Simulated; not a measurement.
A short molecular-dynamics run on cis-ZrF2(guanMe)2 (C₁₀H₂₄F₂N₆Zr).

```yaml
crystal:
  periodic: [false, false, false]
  atoms:
    - {symbol: Zr, position_ang: [1.330798, -0.000966, 1.329150]}
    - {symbol: F, position_ang: [1.433286, -0.836673, 3.091330]}
    - {symbol: F, position_ang: [3.093993, 0.832841, 1.431905]}
    - {symbol: N, position_ang: [-0.893204, 0.390115, 1.381975]}
    - {symbol: C, position_ang: [-2.059306, -0.385713, 1.024519]}
    - {symbol: C, position_ang: [-0.765790, 1.709868, 1.151487]}
    - {symbol: N, position_ang: [-1.831677, 2.585091, 1.050915]}
    - {symbol: C, position_ang: [-3.040592, 2.402287, 1.831927]}
    - {symbol: C, position_ang: [-1.783282, 3.749225, 0.187598]}
    - {symbol: N, position_ang: [0.527404, 2.073470, 1.023965]}
    - {symbol: C, position_ang: [1.039618, 3.393261, 1.325630]}
    - {symbol: H, position_ang: [-2.620618, 0.053467, 0.167049]}
    - {symbol: H, position_ang: [-2.782354, -0.510164, 1.863787]}
    - {symbol: H, position_ang: [-1.733644, -1.406020, 0.733999]}
    - {symbol: H, position_ang: [-2.873536, 1.633786, 2.607225]}
    - {symbol: H, position_ang: [-3.301880, 3.352972, 2.348283]}
    - {symbol: H, position_ang: [-3.916619, 2.100404, 1.213107]}
    - {symbol: H, position_ang: [-0.930084, 3.665923, -0.508830]}
    - {symbol: H, position_ang: [-1.689707, 4.706335, 0.750291]}
    - {symbol: H, position_ang: [-2.713750, 3.803344, -0.420437]}
    - {symbol: H, position_ang: [2.078616, 3.294595, 1.699320]}
    - {symbol: H, position_ang: [1.085161, 4.062708, 0.435724]}
    - {symbol: H, position_ang: [0.439995, 3.918015, 2.104319]}
    - {symbol: N, position_ang: [1.017809, -2.074295, 0.524361]}
    - {symbol: C, position_ang: [1.312026, -3.395790, 1.036342]}
    - {symbol: C, position_ang: [1.149364, -1.710403, -0.768189]}
    - {symbol: N, position_ang: [1.046880, -2.584261, -1.835054]}
    - {symbol: C, position_ang: [0.178118, -3.744432, -1.789336]}
    - {symbol: C, position_ang: [1.831485, -2.404348, -3.042062]}
    - {symbol: N, position_ang: [1.386123, -0.391526, -0.894319]}
    - {symbol: C, position_ang: [1.034606, 0.386835, -2.060538]}
    - {symbol: H, position_ang: [2.088391, -3.924541, 0.437231]}
    - {symbol: H, position_ang: [0.418499, -4.060482, 1.080937]}
    - {symbol: H, position_ang: [1.685394, -3.299457, 2.075681]}
    - {symbol: H, position_ang: [-0.519567, -3.658660, -0.937414]}
    - {symbol: H, position_ang: [-0.428358, -3.794973, -2.721025]}
    - {symbol: H, position_ang: [0.736176, -4.704227, -1.695478]}
    - {symbol: H, position_ang: [2.609616, -1.639170, -2.872940]}
    - {symbol: H, position_ang: [1.215962, -2.099557, -3.919404]}
    - {symbol: H, position_ang: [2.344449, -3.357099, -3.302535]}
    - {symbol: H, position_ang: [0.747398, 1.408061, -1.734773]}
    - {symbol: H, position_ang: [1.876113, 0.508498, -2.781462]}
    - {symbol: H, position_ang: [0.176691, -0.048343, -2.624270]}
basis:
  gaussian: {orbitals: def2-SVP, fitting: {mean_field: def2-universal-jkfit}}
hamiltonian: {xc: {name: PBE}, dispersion: d3bjatm}
md: {timestep: 1 fs, n_steps: 15, ensemble: nvt_langevin, temperature: 1500, initial_velocities: maxwell_boltzmann, friction: 0.01, seed: 219}
scf: {omitted_lower_state_checks: [starts]}
```

```sh
$ dft run in.yaml --threads 2 --pin off --events-out ev --progress --plain --max-ram 32768MiB --backend cuda --devices 0, --max-vram 18GiB
```

| step | time (fs) | potential energy (eV) | kinetic (eV) | T (K) |
| --- | --- | --- | --- | --- |
| 0 | 0.0 | -26376.2330 | 8.1434 | 1465 |
| 1 | 1.0 | -26375.5349 | 7.6259 | 1372 |
| 2 | 2.0 | -26374.1606 | 6.4563 | 1162 |
| 3 | 3.0 | -26373.4218 | 5.6779 | 1022 |
| 4 | 4.0 | -26373.2088 | 5.3959 | 971 |
| 5 | 5.0 | -26372.9453 | 5.2183 | 939 |
| 6 | 6.0 | -26372.6087 | 4.8797 | 878 |
| 7 | 7.0 | -26372.3082 | 4.6218 | 832 |
| 8 | 8.0 | -26372.0846 | 4.4983 | 809 |
| 9 | 9.0 | -26372.1060 | 4.8899 | 880 |
| 10 | 10.0 | -26372.6957 | 5.5674 | 1002 |
| 11 | 11.0 | -26373.4437 | 6.4653 | 1163 |
| 12 | 12.0 | -26373.5015 | 6.2785 | 1130 |
| 13 | 13.0 | -26373.0133 | 5.7761 | 1039 |
| 14 | 14.0 | -26372.3890 | 5.3211 | 957 |
| 15 | 15.0 | -26371.9122 | 4.8671 | 876 |

Velocities are drawn at the set temperature; a run this short doesn't reach equilibrium. Under Langevin dynamics the printed temperature counts 3N degrees of freedom, so it starts below the set value.

In the def2 sets Zr takes a core potential; there is no spin–orbit coupling.

Frames (Å, forces in eV/Å):

```xyz
43
time=0.0 fs
Zr    1.331   -0.001    1.329   -0.028    0.000   -0.027
F     1.433   -0.837    3.091    0.003   -0.006    0.014
F     3.094    0.833    1.432    0.014    0.006    0.003
N    -0.893    0.390    1.382   -0.018    0.018    0.007
C    -2.059   -0.386    1.025   -0.020   -0.004    0.000
C    -0.766    1.710    1.151    0.013   -0.021   -0.011
N    -1.832    2.585    1.051    0.002   -0.001    0.005
C    -3.041    2.402    1.832   -0.011   -0.005    0.001
C    -1.783    3.749    0.188    0.001    0.010   -0.003
N     0.527    2.073    1.024   -0.011    0.013    0.004
C     1.040    3.393    1.326    0.003    0.015    0.005
H    -2.621    0.053    0.167    0.011    0.001    0.010
H    -2.782   -0.510    1.864    0.007    0.004   -0.005
H    -1.734   -1.406    0.734    0.003    0.013    0.002
H    -2.874    1.634    2.607    0.004    0.000   -0.006
H    -3.302    3.353    2.348    0.008   -0.006   -0.008
H    -3.917    2.100    1.213    0.012    0.003    0.003
H    -0.930    3.666   -0.509    0.000   -0.004    0.006
H    -1.690    4.706    0.750   -0.001   -0.010   -0.002
H    -2.714    3.803   -0.420    0.006   -0.004    0.007
H     2.079    3.295    1.699   -0.005   -0.004   -0.002
H     1.085    4.063    0.436   -0.004   -0.007    0.000
H     0.440    3.918    2.104   -0.002   -0.008   -0.005
N     1.018   -2.074    0.524    0.005   -0.013   -0.010
C     1.312   -3.396    1.036    0.004   -0.015    0.003
C     1.149   -1.710   -0.768   -0.010    0.021    0.012
N     1.047   -2.584   -1.835    0.005    0.001    0.003
C     0.178   -3.744   -1.789   -0.003   -0.010    0.001
C     1.831   -2.404   -3.042    0.001    0.005   -0.011
N     1.386   -0.392   -0.894    0.007   -0.017   -0.017
C     1.035    0.387   -2.061    0.000    0.004   -0.020
H     2.088   -3.925    0.437   -0.005    0.008   -0.002
H     0.418   -4.060    1.081    0.000    0.007   -0.004
H     1.685   -3.299    2.076   -0.002    0.004   -0.005
H    -0.520   -3.659   -0.937    0.006    0.004    0.000
H    -0.428   -3.795   -2.721    0.007    0.004    0.006
H     0.736   -4.704   -1.695   -0.002    0.010   -0.001
H     2.610   -1.639   -2.873   -0.006    0.000    0.004
H     1.216   -2.100   -3.919    0.003   -0.003    0.011
H     2.344   -3.357   -3.303   -0.008    0.006    0.008
H     0.747    1.408   -1.735    0.002   -0.012    0.003
H     1.876    0.508   -2.781   -0.005   -0.004    0.007
H     0.177   -0.048   -2.624    0.010   -0.001    0.011
43
time=3.0 fs
Zr    1.337   -0.016    1.337    0.460    0.182    0.318
F     1.440   -0.804    3.119   -0.014    0.028   -0.045
F     3.156    0.815    1.402   -0.890   -0.377   -0.017
N    -0.938    0.379    1.353    1.610    1.150    0.396
C    -2.075   -0.376    1.006   -1.582   -0.751   -0.948
C    -0.736    1.719    1.162   -4.104   -1.254   -0.143
N    -1.825    2.627    1.075    0.584   -2.565    0.457
C    -3.061    2.359    1.829    1.100    3.943   -0.076
C    -1.775    3.728    0.214    0.590    2.164   -2.017
N     0.507    2.022    0.987    3.608    3.059    0.328
C     1.080    3.408    1.315    0.851   -0.926   -1.021
H    -2.668    0.022    0.082    0.677   -0.350    1.071
H    -2.826   -0.531    1.840    0.234    0.300   -0.300
H    -1.764   -1.429    0.760   -0.010    0.433   -0.048
H    -2.855    1.634    2.563    0.175   -1.191    1.425
H    -3.340    3.388    2.291    0.480   -1.137    0.202
H    -3.986    2.189    1.323   -0.884   -0.938   -1.479
H    -0.872    3.786   -0.563   -1.479   -0.326    1.842
H    -1.905    4.688    0.771    0.721    0.221    0.110
H    -2.673    3.825   -0.428   -0.320   -0.619   -0.367
H     2.159    3.338    1.753   -1.460   -0.150   -0.967
H     1.020    4.180    0.463    0.498   -1.180    0.405
H     0.486    3.917    2.049   -0.854    0.243    1.213
N     1.019   -2.104    0.550    0.141    1.820   -1.115
C     1.335   -3.407    1.035   -1.094   -1.807    0.572
C     1.125   -1.663   -0.753    0.273   -2.220    1.035
N     1.060   -2.554   -1.797   -0.731   -1.237   -1.907
C     0.157   -3.709   -1.745    6.444   -2.083    2.608
C     1.741   -2.379   -3.091    0.374    1.928    1.114
N     1.398   -0.382   -0.875   -0.342    2.029   -1.521
C     1.028    0.383   -2.082    0.015    1.715   -0.880
H     1.985   -4.053    0.312   -0.223    1.045    1.261
H     0.370   -4.072    1.104    1.017    0.746    0.003
H     1.645   -3.299    2.151    0.199   -0.390   -1.626
H    -0.453   -3.619   -0.910   -1.250   -0.064    2.386
H    -0.461   -3.883   -2.497   -3.036   -0.086   -4.742
H     0.805   -4.862   -1.729   -1.539    2.962    0.320
H     2.648   -1.728   -2.969   -0.738    0.284    0.061
H     1.107   -2.008   -3.923   -0.063    0.056    0.120
H     2.238   -3.262   -3.401    0.256   -2.015   -0.398
H     0.666    1.464   -1.937    0.059   -1.123    0.979
H     1.797    0.688   -2.866    0.470   -0.944    0.876
H     0.249   -0.031   -2.759   -0.224   -0.574    0.515
43
time=7.0 fs
Zr    1.347   -0.036    1.348    1.110    0.700    0.469
F     1.442   -0.776    3.155   -0.041    0.091   -0.137
F     3.233    0.788    1.364   -1.701   -0.729    0.050
N    -0.984    0.372    1.325    2.377    1.506    0.686
C    -2.113   -0.371    0.973   -1.418   -0.482    0.752
C    -0.752    1.703    1.178   -2.853   -0.731   -0.847
N    -1.808    2.658    1.124    0.183   -3.189    0.235
C    -3.093    2.342    1.835    0.374    0.025   -0.049
C    -1.759    3.729    0.229   -3.828    3.467    0.020
N     0.520    1.977    0.940    2.540    3.411    0.982
C     1.132    3.419    1.289   -3.306   -0.569   -0.045
H    -2.688   -0.073    0.098   -0.228    0.656   -0.737
H    -2.881   -0.537    1.776    0.113    0.364    0.106
H    -1.797   -1.375    0.783    0.528   -1.406   -0.425
H    -2.824    1.527    2.599   -0.706    1.166   -0.700
H    -3.357    3.312    2.246    0.030    0.629    1.340
H    -4.146    2.185    1.339    1.903   -0.712   -0.454
H    -0.950    3.902   -0.457    1.321   -0.249    0.090
H    -2.078    4.694    0.822    1.181   -0.708   -0.716
H    -2.656    3.807   -0.502    0.575   -0.933    0.504
H     2.145    3.377    1.670    0.768   -0.431   -0.198
H     0.975    4.180    0.461    0.631   -0.927    0.152
H     0.500    3.930    2.106    0.515   -0.874   -0.505
N     1.025   -2.124    0.587    0.023    3.216   -1.788
C     1.340   -3.442    1.040   -1.318   -0.281   -1.441
C     1.096   -1.613   -0.715    0.836   -3.468    0.492
N     1.067   -2.527   -1.764   -1.346   -1.347   -2.109
C     0.180   -3.700   -1.668   -2.738   -1.139   -0.534
C     1.624   -2.338   -3.137    2.728   -1.031    0.579
N     1.416   -0.351   -0.871   -0.680    1.988   -1.493
C     1.017    0.390   -2.102   -0.344    1.085   -0.639
H     1.787   -4.095    0.231    0.928    0.513    1.034
H     0.416   -4.001    1.187   -1.076   -0.462    0.080
H     1.628   -3.344    2.075    1.537   -0.322    0.661
H    -0.472   -3.654   -0.677    1.375   -0.205   -1.759
H    -0.739   -3.923   -2.582    2.384    1.380    1.972
H     0.749   -4.681   -1.781   -0.280    0.734    0.483
H     2.614   -1.778   -3.057   -1.149    0.308    0.025
H     0.974   -1.910   -3.932   -0.127   -0.040    0.321
H     2.137   -3.323   -3.560   -1.518    1.022    0.877
H     0.558    1.408   -1.985   -0.386   -0.502    1.260
H     1.735    0.808   -2.851    1.381   -0.879    0.640
H     0.344   -0.085   -2.852   -0.297   -0.645    0.769
43
time=11.0 fs
Zr    1.360   -0.055    1.360    1.784    1.775   -0.123
F     1.445   -0.748    3.179   -0.071    0.056   -0.003
F     3.308    0.763    1.329   -2.245   -0.984    0.175
N    -1.008    0.376    1.292    0.898   -0.929    0.310
C    -2.172   -0.383    0.935    0.112   -2.231    1.457
C    -0.790    1.663    1.176    0.616    2.289   -1.522
N    -1.799    2.671    1.182   -0.231   -2.491   -0.110
C    -3.114    2.335    1.862    1.702    1.650    0.712
C    -1.796    3.769    0.243   -0.963    0.803    0.299
N     0.562    1.963    0.907   -0.760    2.244    1.585
C     1.144    3.427    1.275   -0.563   -3.503    0.919
H    -2.753   -0.116    0.045    0.010    0.531   -0.484
H    -2.922   -0.532    1.786    0.427    0.410   -0.512
H    -1.801   -1.465    0.802   -0.403    1.026   -0.189
H    -2.904    1.524    2.580   -0.020    0.218    0.187
H    -3.388    3.290    2.388    0.118   -0.434    0.284
H    -4.057    2.093    1.360    0.070   -0.389   -1.314
H    -0.878    3.995   -0.335    0.167   -0.453    0.550
H    -2.085    4.648    0.861    0.175    0.459   -0.399
H    -2.596    3.677   -0.531   -0.063   -0.241    0.043
H     2.226    3.326    1.548   -0.499   -0.171   -0.190
H     1.034    4.086    0.450   -0.059    0.901   -1.386
H     0.574    3.842    2.126   -0.020   -0.023    0.121
N     1.033   -2.111    0.614    0.202    1.648   -1.210
C     1.342   -3.486    1.032   -2.436    2.042    3.264
C     1.084   -1.603   -0.678    1.732   -1.057   -1.474
N     1.064   -2.504   -1.753   -1.973   -1.028   -0.862
C     0.172   -3.702   -1.606   -2.223    2.390   -2.500
C     1.531   -2.305   -3.168    1.406   -0.924    1.130
N     1.441   -0.304   -0.900   -1.410   -1.121    0.757
C     0.986    0.409   -2.120   -0.127   -1.506    0.376
H     1.732   -4.075    0.270    1.726   -1.380   -1.542
H     0.386   -4.009    1.348    0.207    0.213   -0.429
H     1.825   -3.453    2.072    0.396   -0.055   -1.377
H    -0.357   -3.724   -0.661    0.065   -0.030    0.663
H    -0.768   -3.733   -2.419    2.231    0.258    1.440
H     0.802   -4.523   -1.786    0.779   -2.159   -0.208
H     2.480   -1.729   -3.139   -0.227    0.255    0.063
H     0.856   -1.824   -3.908   -0.280   -0.212    0.292
H     1.898   -3.319   -3.572   -0.749    0.834    0.436
H     0.437    1.312   -1.864   -0.497    0.487    0.372
H     1.845    0.747   -2.698    0.651    0.144   -0.368
H     0.360   -0.245   -2.814    0.346    0.685    0.767
43
time=15.0 fs
Zr    1.373   -0.071    1.376    2.049    2.561   -0.469
F     1.444   -0.726    3.212   -0.102    0.091   -0.047
F     3.366    0.732    1.290   -2.503   -1.072    0.308
N    -1.014    0.367    1.240   -0.004   -2.193    0.063
C    -2.239   -0.407    0.911    0.572   -0.301    0.621
C    -0.803    1.643    1.154    1.609    3.200   -1.395
N    -1.793    2.661    1.241   -0.307   -0.418   -0.618
C    -3.108    2.353    1.892    0.969    0.132    0.092
C    -1.858    3.819    0.257    3.021   -1.528    0.524
N     0.601    1.965    0.878   -2.352    1.294    1.690
C     1.145    3.392    1.248    1.687   -2.384   -1.782
H    -2.790   -0.100   -0.054    0.538   -0.049    1.094
H    -2.946   -0.493    1.812    0.356    0.325   -0.994
H    -1.869   -1.465    0.784   -0.290    0.506   -0.193
H    -2.969    1.537    2.612    0.281   -0.323    0.116
H    -3.409    3.201    2.551   -0.113    0.134   -0.497
H    -3.954    2.016    1.235    0.360    0.435   -0.111
H    -0.751    4.098   -0.132   -2.365   -0.897    0.556
H    -2.118    4.654    0.889   -0.850    1.038   -0.014
H    -2.547    3.531   -0.566    0.017    0.526    0.001
H     2.308    3.229    1.402   -1.966    0.230    0.157
H     1.144    4.079    0.300   -0.456   -0.664    1.470
H     0.631    3.761    2.157    0.088    0.401   -0.220
N     1.048   -2.080    0.634    0.459   -0.655   -0.521
C     1.325   -3.518    1.047    1.164    0.043   -0.054
C     1.094   -1.609   -0.653    1.969    0.871   -2.861
N     1.050   -2.499   -1.744   -1.449   -0.403    0.529
C     0.143   -3.681   -1.566    7.694   -2.302    2.400
C     1.448   -2.282   -3.180   -0.080    0.589    2.309
N     1.446   -0.261   -0.915   -1.440   -3.712    2.699
C     0.954    0.409   -2.116    0.961    0.893    1.752
H     1.839   -4.188    0.213   -1.072    1.283    1.216
H     0.380   -4.011    1.447    0.640    0.297   -0.526
H     2.081   -3.602    1.924   -0.922    0.658   -0.940
H    -0.226   -3.816   -0.539    0.133    0.226   -0.036
H    -0.618   -3.514   -2.162   -4.520    0.010   -3.994
H     0.977   -4.695   -1.788   -3.013    2.268    0.223
H     2.340   -1.652   -3.264    0.529   -0.168    0.241
H     0.729   -1.777   -3.812   -1.058    0.323   -0.338
H     1.571   -3.267   -3.577    0.592   -1.186   -0.584
H     0.280    1.267   -1.723    1.025   -0.587   -0.940
H     1.968    0.731   -2.575   -1.809    0.202   -0.330
H     0.342   -0.300   -2.688   -0.044    0.304   -0.594
```

Run time 82 s (2 threads of AMD EPYC 7R13 on a shared host and a share (18 GiB) of an NVIDIA H100 80GB HBM3), peak host memory 0.89 GiB.
